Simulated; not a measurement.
Basis sets compared for fac-TiCl3(THF)3 (C12H24Cl3O3Ti). Charge 0, multiplicity 2. Geometry r2SCAN-D4/def2-SVP. The program on 2 threads of AMD EPYC 7R13 on a shared host and a share (18 GiB) of an NVIDIA H100 80GB HBM3; times are rough, and most runs start from earlier orbitals.

```tsv
atom	x (Å)	y (Å)	z (Å)
C1	1.256	-1.614	-1.023
C2	2.615	-2.083	-1.508
C3	3.345	-2.276	-0.181
C4	2.881	-1.074	0.627
C5	0.857	2.087	-0.367
C6	0.691	3.590	-0.506
C7	0.290	3.971	0.918
C8	-0.659	2.849	1.302
C9	-2.102	-0.061	-0.856
C10	-3.242	-0.860	-1.462
C11	-3.600	-1.786	-0.301
C12	-2.234	-2.173	0.237
Cl13	-2.078	0.212	2.616
Cl14	0.312	-2.474	2.264
Cl15	1.526	0.845	2.853
O16	1.545	-0.762	0.111
O17	-0.190	1.685	0.548
O18	-1.385	-1.008	-0.025
Ti19	-0.061	-0.269	1.579
H20	0.683	-1.025	-1.754
H21	0.640	-2.460	-0.671
H22	2.546	-3.000	-2.113
H23	3.103	-1.303	-2.117
H24	3.001	-3.201	0.309
H25	4.441	-2.316	-0.277
H26	2.793	-1.270	1.703
H27	3.506	-0.179	0.469
H28	0.729	1.520	-1.301
H29	1.830	1.827	0.084
H30	1.612	4.080	-0.853
H31	-0.118	3.829	-1.218
H32	1.172	3.948	1.578
H33	-0.181	4.963	0.997
H34	-0.638	2.590	2.368
H35	-1.701	3.038	0.994
H36	-1.393	0.355	-1.589
H37	-2.474	0.750	-0.207
H38	-4.073	-0.214	-1.786
H39	-2.895	-1.440	-2.334
H40	-4.155	-1.229	0.472
H41	-4.195	-2.662	-0.598
H42	-2.211	-2.371	1.316
H43	-1.788	-3.029	-0.298
```

Single mean-field runs in def2-SVP, def2-TZVP are fitted with def2-universal-jkfit. Another isomer (doublet) lies 0.27 eV lower at PBE0-D4/def2-TZVP; other spin states weren't run for this one.

Binding counts from free atoms (C triplet, Cl doublet, O triplet, Ti triplet, H doublet) in the same basis, without a counterpoise term.

| level | functions | energy (Eh) | HOMO (eV) | LUMO (eV) | binding per atom (eV) | wall time |
| --- | --- | --- | --- | --- | --- | --- |
| PBE-D4/def2-SVP | 415 | -2925.0222 | -2.75 | -2.37 | 4.38 | 7.5 s |
| PBE0-D4/def2-SVP | 415 | -2925.2498 | -5.17 | -1.39 | 4.30 | 12 s |

(1) Estimate the rows for PBE-D4/def2-TZVP (with forces), PBE0-D4/def2-TZVP.

## Answers

(1) 
```json
{"level": "PBE-D4/def2-TZVP (with forces)", "functions": "765", "energy (Eh)": "-2926.3648", "HOMO (eV)": "-2.93", "LUMO (eV)": "-2.55", "binding per atom (eV)": "–", "wall time": "11 s"}
{"level": "PBE0-D4/def2-TZVP", "functions": "765", "energy (Eh)": "-2926.5737", "HOMO (eV)": "-5.23", "LUMO (eV)": "-1.46", "binding per atom (eV)": "4.24", "wall time": "13 s"}
```
